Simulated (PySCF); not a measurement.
Record of a relaxation.

Species: Cu(SMe2)(SMe), C₃H₉CuS₂ (singlet state).
Bonds: Cu1–S2, Cu1–S11, S2–C3, S2–C4, S11–C12. Hydrogens: H5, H6, H7 on C3; H8, H9, H10 on C4; H13, H14, H15 on C12.

Computed by this run: PBE0-D3(BJ)/def2-SVP geometry optimisation, gas phase in PySCF; density fitting, grid level 1; the optimiser is geomeTRIC in internal coordinates, started from a GFN2-xTB structure with every atom displaced at random (about 0.03 Å). The frame can shift and turn from step to step; on so coarse a grid that alone can change the energy by a few meV, and forces under 0.02 eV/Å are noise.

Step 0: E = -69536.8649 eV, largest atomic force 4.655 eV/Å
```
atom  x, y, z in Å  |  force x, y, z in eV/Å
Cu1    -0.117    0.215   -0.584   -0.223   0.238  -0.234
S2     -0.136    0.114    1.604    0.250   0.536  -0.111
C3      1.582   -0.263    1.858    1.989   0.674   0.144
C4     -0.710   -1.534    1.847   -4.145   0.277   2.101
H5      1.960   -1.044    1.158   -0.299   0.317   0.333
H6      1.757   -0.568    2.905   -0.135  -0.151  -0.134
H7      2.229    0.653    1.716   -0.751  -0.651  -0.070
H8     -0.312   -2.223    1.145    0.635  -1.006  -0.700
H9     -0.631   -1.826    2.943    0.405   0.059  -1.173
H10    -1.886   -1.482    1.708    2.198  -0.189  -0.034
S11    -0.097    0.117   -2.710    0.138  -0.198  -0.280
C12    -0.766    1.715   -3.279   -3.519  -1.944   0.151
H13    -1.893    1.833   -2.977    1.902   0.003  -0.220
H14    -0.815    1.711   -4.364    0.350   0.010  -0.510
H15    -0.197    2.507   -2.927    1.207   2.026   0.735
```

Step 1: E = -69537.3454 eV, largest atomic force 0.418 eV/Å
```
atom  x, y, z in Å  |  force x, y, z in eV/Å
Cu1    -0.134    0.190   -0.620   -0.129   0.095  -0.068
S2     -0.107    0.079    1.587    0.059   0.162  -0.069
C3      1.649   -0.228    1.868    0.300  -0.138   0.256
C4     -0.804   -1.559    1.869   -0.305  -0.112   0.213
H5      2.037   -1.000    1.190   -0.051  -0.054  -0.012
H6      1.824   -0.520    2.915   -0.078  -0.043  -0.040
H7      2.210    0.699    1.686   -0.193   0.094  -0.089
H8     -0.399   -2.306    1.175    0.103  -0.030   0.072
H9     -0.675   -1.849    2.921    0.263  -0.087   0.002
H10    -1.889   -1.492    1.716   -0.014   0.150  -0.204
S11    -0.127    0.089   -2.752    0.054  -0.080  -0.103
C12    -0.791    1.706   -3.275   -0.214  -0.138  -0.014
H13    -1.834    1.854   -2.955    0.016   0.023   0.124
H14    -0.811    1.721   -4.375    0.167   0.065   0.005
H15    -0.182    2.542   -2.907    0.022   0.093  -0.076
```

Step 2: E = -69537.3724 eV, largest atomic force 0.103 eV/Å
```
atom  x, y, z in Å  |  force x, y, z in eV/Å
Cu1    -0.147    0.186   -0.643   -0.073   0.041  -0.013
S2     -0.104    0.079    1.572    0.060  -0.016  -0.033
C3      1.648   -0.241    1.879    0.068  -0.010   0.077
C4     -0.801   -1.559    1.881   -0.036  -0.049   0.033
H5      2.031   -1.027    1.215   -0.014  -0.017  -0.010
H6      1.805   -0.518    2.932   -0.031   0.006  -0.011
H7      2.181    0.695    1.672    0.019   0.037  -0.018
H8     -0.373   -2.313    1.205    0.009   0.033   0.041
H9     -0.645   -1.839    2.931    0.050  -0.017   0.018
H10    -1.879   -1.481    1.697   -0.076   0.002  -0.057
S11    -0.137    0.082   -2.778    0.026  -0.020  -0.038
C12    -0.798    1.709   -3.280    0.081   0.016  -0.017
H13    -1.831    1.864   -2.941   -0.074   0.011   0.041
H14    -0.803    1.742   -4.381    0.020   0.022   0.026
H15    -0.179    2.545   -2.917   -0.029  -0.039  -0.040
```

Step 3: E = -69537.3756 eV, largest atomic force 0.050 eV/Å
```
atom  x, y, z in Å  |  force x, y, z in eV/Å
Cu1    -0.153    0.180   -0.660   -0.037   0.011   0.012
S2     -0.099    0.074    1.558    0.027  -0.018  -0.037
C3      1.653   -0.243    1.885   -0.017   0.003   0.008
C4     -0.806   -1.560    1.884    0.003  -0.001   0.008
H5      2.037   -1.040    1.234    0.002  -0.001   0.002
H6      1.794   -0.506    2.943    0.000   0.010   0.005
H7      2.186    0.692    1.667    0.006  -0.013   0.002
H8     -0.366   -2.319    1.224   -0.006   0.005   0.003
H9     -0.646   -1.828    2.939   -0.022   0.007   0.002
H10    -1.884   -1.485    1.685    0.032  -0.006   0.004
S11    -0.139    0.079   -2.797    0.013   0.003  -0.012
C12    -0.799    1.711   -3.283    0.015   0.030   0.023
H13    -1.832    1.867   -2.933    0.015  -0.003  -0.018
H14    -0.804    1.758   -4.383   -0.018  -0.002   0.000
H15    -0.177    2.544   -2.919   -0.012  -0.025  -0.003
```

Step 4: E = -69537.3765 eV, largest atomic force 0.047 eV/Å
```
atom  x, y, z in Å  |  force x, y, z in eV/Å
Cu1    -0.155    0.174   -0.672   -0.014  -0.005   0.021
S2     -0.096    0.071    1.547    0.022  -0.031  -0.027
C3      1.653   -0.245    1.889   -0.033   0.009  -0.008
C4     -0.805   -1.560    1.887    0.033   0.018   0.002
H5      2.039   -1.052    1.251    0.002   0.001   0.005
H6      1.785   -0.495    2.951    0.006   0.007   0.005
H7      2.191    0.685    1.662    0.007  -0.011   0.002
H8     -0.358   -2.326    1.240    0.000  -0.004  -0.006
H9     -0.654   -1.816    2.946   -0.027   0.012   0.000
H10    -1.880   -1.488    1.675   -0.002  -0.006   0.007
S11    -0.138    0.079   -2.811    0.005   0.010   0.000
C12    -0.800    1.715   -3.286    0.005   0.012   0.011
H13    -1.831    1.869   -2.932    0.005  -0.002  -0.012
H14    -0.809    1.770   -4.385   -0.014  -0.007  -0.007
H15    -0.176    2.544   -2.918    0.003  -0.004   0.007
```

Step 5: E = -69537.3774 eV, largest atomic force 0.032 eV/Å
```
atom  x, y, z in Å  |  force x, y, z in eV/Å
Cu1    -0.155    0.161   -0.692    0.014  -0.019   0.021
S2     -0.091    0.064    1.526    0.004  -0.020  -0.014
C3      1.653   -0.250    1.893   -0.024   0.008  -0.013
C4     -0.805   -1.559    1.891    0.007   0.026  -0.010
H5      2.043   -1.073    1.279    0.002  -0.002   0.005
H6      1.771   -0.473    2.963    0.007   0.000   0.001
H7      2.199    0.672    1.651    0.001  -0.002  -0.002
H8     -0.346   -2.339    1.269    0.004  -0.009  -0.003
H9     -0.675   -1.790    2.958   -0.014   0.006   0.001
H10    -1.876   -1.494    1.658    0.003  -0.003   0.006
S11    -0.133    0.082   -2.832   -0.005   0.016   0.012
C12    -0.799    1.721   -3.289   -0.017  -0.013  -0.010
H13    -1.829    1.869   -2.931    0.003   0.000   0.001
H14    -0.815    1.786   -4.387    0.002  -0.006  -0.004
H15    -0.176    2.546   -2.915    0.013   0.016   0.008
```

Step 6: E = -69537.3778 eV, largest atomic force 0.030 eV/Å
```
atom  x, y, z in Å  |  force x, y, z in eV/Å
Cu1    -0.150    0.152   -0.701    0.020  -0.017   0.013
S2     -0.088    0.059    1.515   -0.008  -0.004  -0.005
C3      1.652   -0.252    1.894   -0.005   0.004  -0.009
C4     -0.807   -1.558    1.893    0.003   0.014  -0.003
H5      2.044   -1.084    1.295    0.001  -0.002   0.004
H6      1.766   -0.460    2.968    0.004  -0.001   0.000
H7      2.202    0.665    1.642   -0.003   0.001  -0.004
H8     -0.340   -2.347    1.289    0.004  -0.005   0.002
H9     -0.692   -1.773    2.965   -0.002   0.000   0.000
H10    -1.874   -1.496    1.646   -0.008   0.001  -0.002
S11    -0.126    0.085   -2.841   -0.007   0.015   0.011
C12    -0.798    1.724   -3.290   -0.016  -0.016  -0.012
H13    -1.828    1.867   -2.930    0.002   0.001   0.005
H14    -0.817    1.793   -4.388    0.006  -0.002  -0.001
H15    -0.176    2.549   -2.914    0.009   0.013   0.004
```

Problem. Summarise the path.

Solution. The energy falls by 0.5129 eV from step 0 to step 6; nine tenths of that is first reached at step 1. It falls at every step. The largest force goes from 4.655 to 0.030 eV/Å. Among the bonds C4–H10 changes most, from 1.185 to 1.098 Å; the atoms move by 0.110 Å rms after alignment.

Problem. Follow the three bonds and two angles with the largest change from start to end.

Solution. 
```tsv
step	E above end (eV)	largest force (eV/Å)	C4–H10 (Å)	C12–H13 (Å)	C12–H15 (Å)	H9–C4–H10 (°)	H8–C4–H9 (°)
0	0.5129	4.655	1.185	1.173	1.037	101.2	116.4
1	0.0324	0.418	1.098	1.101	1.098	105.4	112.5
2	0.0054	0.103	1.096	1.098	1.102	108.6	111.0
3	0.0022	0.050	1.099	1.101	1.101	109.5	110.5
4	0.0012	0.047	1.098	1.101	1.101	109.6	110.4
5	0.0003	0.032	1.098	1.101	1.100	109.5	110.5
6	0.0000	0.030	1.098	1.101	1.100	109.4	110.6
```

The cost below is that of the whole optimisation. Time: 88 s; peak memory 0.62 GiB. Hardware: Arm Neoverse V1, one thread (shared host).
